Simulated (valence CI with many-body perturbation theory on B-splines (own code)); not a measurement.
# Rg XXXI: electric-dipole lines

Level of theory: valence CI with perturbative core correlation (CI+MBPT): three valence electrons over a frozen Dirac-Fock core [Xe] 4f14 5d10, radial functions for each j: 7 s, 7 p, 7 d, 7 f, 4 g, 2 h, with the one-electron correlation potential Σ1 (screened to all orders), the two-electron term Σ2, the three-electron term Σ3, Breit, model QED; selected single and double excitations, second order for the rest, scaled by the run's own slope (own B-spline code, finite nucleus).

The last digits are not significant, and no measured levels were compared; by estimate large intervals hold to a few tenths of a per cent, small ones and those within an open d or f shell to about a per cent. Excitations out of the core, of the other parity, are not computed and may begin above about 158 eV (a cautious bound); beyond it only levels of the ground parity were kept, without lifetimes. The start configuration was taken from a lighter ion of the sequence.

Lines 1 to 50 of 582 in falling wavelength, among levels below 1270300 cm⁻¹, chosen from the strongest by gf and those to the six lowest levels. Wavelengths and rates use the calculated energies. Electric multipoles are in the length gauge, E1 and E2 with the static RPA response of the core. Weak lines are less certain than strong ones. Lines between different terms over intervals too small for the method are left out, as are lines whose strength nearly cancels.

Levels are named by their leading jj configuration (3d3/2^4 stands for four electrons in 3d with j = 3/2), which in mixed levels can hold well under half, so a name can repeat and another be missing. Letters in brackets count levels of one name in rising energy.

| λ vac (nm) | Upper | Lower | A (s⁻¹) | log gf | Branch % |
| --- | --- | --- | --- | --- | --- |
| 385.7 | (5f5/2^2 6s) J=7/2 | (5f5/2^2 5f7/2) J=9/2 [a] | 1.11e+02 | -5.70 | 1.3 |
| 296.6 | (5f5/2^2 6s) J=3/2 | (5f5/2^2 5f7/2) J=5/2 [a] | 1.50e+02 | -6.10 | 0.1 |
| 282.1 | (5f5/2^2 6s) J=9/2 | (5f5/2^2 5f7/2) J=9/2 [a] | 1.60e+02 | -5.72 | 0.5 |
| 245.0 | (5f5/2^2 6s) J=5/2 | (5f5/2^2 5f7/2) J=5/2 [a] | 2.87e+03 | -4.81 | 1.3 |
| 199.1 | (5f5/2^2 6s) J=9/2 | (5f5/2^2 5f7/2) J=11/2 [a] | 7.22e+01 | -6.37 | 0.2 |
| 179.3 | (5f5/2^2 6s) J=7/2 | (5f5/2^3) J=5/2 | 3.76e+01 | -6.84 | 0.5 |
| 138.2 | (5f5/2^2 6s) J=3/2 | (5f5/2^3) J=5/2 | 3.83e+04 | -4.36 | 32.9 |
| 125.8 | (5f5/2^2 6s) J=5/2 | (5f5/2^3) J=5/2 | 5.74e+03 | -5.09 | 2.6 |
| 111.8 | (5f5/2^2 6s) J=3/2 | (5f5/2^3) J=3/2 | 7.78e+04 | -4.23 | 66.9 |
| 111.5 | (5f5/2 5f7/2 6s) J=7/2 [a] | (5f5/2^2 5f7/2) J=5/2 [a] | 1.96e+04 | -4.53 | 13.7 |
| 107.5 | (5f5/2 5f7/2 6s) J=11/2 [a] | (5f5/2^2 5f7/2) J=9/2 [a] | 2.18e+03 | -5.34 | 5.3 |
| 103.6 | (5f5/2^2 6s) J=5/2 | (5f5/2^3) J=3/2 | 2.14e+05 | -3.69 | 95.5 |
| 101.5 | (5f5/2 5f7/2 6s) J=7/2 [a] | (5f5/2^2 5f7/2) J=9/2 [a] | 1.37e+04 | -4.77 | 9.6 |
| 101.3 | (5f5/2 5f7/2 6s) J=5/2 [a] | (5f5/2^2 5f7/2) J=5/2 [a] | 1.53e+04 | -4.85 | 5.7 |
| 101.1 | (5f5/2^2 6s) J=7/2 | (5f5/2^3) J=9/2 | 8.11e+03 | -5.00 | 98.1 |
| 97.38 | (5f5/2 5f7/2 6s) J=7/2 [b] | (5f5/2^2 5f7/2) J=5/2 [a] | 2.67e+04 | -4.52 | 4.7 |
| 93.84 | (5f5/2 5f7/2 6s) J=9/2 [b] | (5f5/2^2 5f7/2) J=9/2 [a] | 4.54e+04 | -4.22 | 13.1 |
| 92.77 | (5f5/2 5f7/2 6s) J=11/2 [a] | (5f5/2^2 5f7/2) J=11/2 [a] | 1.38e+04 | -4.67 | 33.3 |
| 92.24 | (5f5/2^2 6s) J=9/2 | (5f5/2^3) J=9/2 | 3.29e+04 | -4.38 | 99.2 |
| 90.34 | (5f5/2 5f7/2 6s) J=9/2 [a] | (5f5/2^2 5f7/2) J=11/2 [a] | 2.29e+04 | -4.55 | 41.9 |
| 89.69 | (5f5/2 5f7/2 6s) J=7/2 [b] | (5f5/2^2 5f7/2) J=9/2 [a] | 1.08e+05 | -3.98 | 18.9 |
| 85.15 | (5f5/2 5f7/2 6s) J=3/2 [a] | (5f5/2^2 5f7/2) J=5/2 [a] | 3.10e+03 | -5.87 | 0.9 |
| 85.12 | (5f5/2 5f7/2 6s) J=5/2 [b] | (5f5/2^2 5f7/2) J=5/2 [a] | 6.25e+03 | -5.39 | 1.5 |
| 82.42 | (5f5/2 5f7/2 6s) J=9/2 [b] | (5f5/2^2 5f7/2) J=11/2 [a] | 1.44e+03 | -5.83 | 0.4 |
| 77.40 | (5f5/2 5f7/2 6s) J=3/2 [b] | (5f5/2^2 5f7/2) J=5/2 [a] | 1.54e+04 | -5.26 | 1.1 |
| 76.79 | (5f5/2 5f7/2 6s) J=11/2 [b] | (5f5/2^2 5f7/2) J=9/2 [a] | 6.45e+03 | -5.16 | 2.2 |
| 73.28 | (5f5/2^2 6s) J=1/2 | (5f5/2^3) J=3/2 | 3.69e+04 | -5.23 | 70.4 |
| 73.12 | (5f5/2 5f7/2 6s) J=13/2 | (5f5/2^2 5f7/2) J=11/2 [a] | 8.82e+03 | -5.00 | 5.7 |
| 72.81 | (5f5/2 5f7/2 6s) J=5/2 [a] | (5f5/2^3) J=5/2 | 6.20e+03 | -5.53 | 2.3 |
| 70.75 | (5f5/2 5f7/2 6s) J=7/2 [b] | (5f5/2^3) J=5/2 | 2.70e+04 | -4.79 | 4.7 |
| 68.96 | (5f5/2 5f7/2 6s) J=11/2 [b] | (5f5/2^2 5f7/2) J=11/2 [a] | 1.32e+04 | -4.95 | 4.6 |
| 64.78 | (5f5/2 5f7/2 6s) J=5/2 [a] | (5f5/2^3) J=3/2 | 1.16e+05 | -4.36 | 42.8 |
| 64.07 | (5f5/2 5f7/2 6s) J=3/2 [a] | (5f5/2^3) J=5/2 | 1.60e+05 | -4.40 | 48.5 |
| 64.05 | (5f5/2 5f7/2 6s) J=5/2 [b] | (5f5/2^3) J=5/2 | 2.90e+04 | -4.97 | 7.1 |
| 60.25 | (5f5/2 5f7/2 6s) J=11/2 [a] | (5f5/2^3) J=9/2 | 5.89e+03 | -5.41 | 14.2 |
| 59.58 | (5f5/2 5f7/2 6s) J=3/2 [b] | (5f5/2^3) J=5/2 | 2.42e+05 | -4.29 | 18.0 |
| 59.21 | (5f5/2 5f7/2 6s) J=9/2 [a] | (5f5/2^3) J=9/2 | 2.69e+03 | -5.85 | 4.9 |
| 59.10 | (5f7/2^2 6s) J=9/2 | (5f5/2^2 5f7/2) J=9/2 [a] | 8.72e+04 | -4.34 | 34.8 |
| 58.32 | (5f7/2^2 6s) J=7/2 | (5f5/2^2 5f7/2) J=5/2 [a] | 1.67e+04 | -5.17 | 2.5 |
| 58.32 | (5f5/2 5f7/2 6s) J=7/2 [a] | (5f5/2^3) J=9/2 | 7.49e+04 | -4.51 | 52.5 |
| 57.76 | (5f5/2 5f7/2 6s) J=3/2 [a] | (5f5/2^3) J=3/2 | 1.26e+04 | -5.60 | 3.8 |
| 57.75 | (5f5/2 5f7/2 6s) J=5/2 [b] | (5f5/2^3) J=3/2 | 1.93e+03 | -6.24 | 0.5 |
| 55.70 | (5f5/2 5f7/2 6s) J=9/2 [b] | (5f5/2^3) J=9/2 | 2.61e+05 | -3.92 | 75.3 |
| 55.54 | (5f7/2^2 6s) J=11/2 | (5f5/2^2 5f7/2) J=9/2 [a] | 2.78e+03 | -5.81 | 0.3 |
| 55.47 | (5f7/2^2 6s) J=7/2 | (5f5/2^2 5f7/2) J=9/2 [a] | 3.25e+05 | -3.92 | 49.0 |
| 54.46 | (5f7/2^2 6s) J=13/2 | (5f5/2^2 5f7/2) J=11/2 [a] | 2.07e+02 | -6.89 | 0.1 |
| 54.36 | (5f7/2^2 6s) J=9/2 | (5f5/2^2 5f7/2) J=11/2 [a] | 8.37e+03 | -5.43 | 3.3 |
| 54.21 | (5f5/2 5f7/2 6s) J=7/2 [b] | (5f5/2^3) J=9/2 | 3.68e+05 | -3.89 | 64.4 |
| 54.09 | (5f5/2 5f7/2 6s) J=3/2 [b] | (5f5/2^3) J=3/2 | 4.92e+05 | -4.06 | 36.7 |
| 53.91 | (5f7/2^2 6s) J=5/2 | (5f5/2^2 5f7/2) J=5/2 [a] | 1.51e+05 | -4.40 | 20.9 |

(1) How does gf follow from A for the line at 55.54 nm?

Answers

(1) gf = 1.4992 × (2J+1)_upper × A / σ², with σ = 180038 cm⁻¹ and 2J+1 = 12: gf = 1.55e-06.

Cost: the run behind this took 2.2 min (wall time) on one thread of Intel Xeon at 2.3 GHz. The host was shared, so the time is rough.
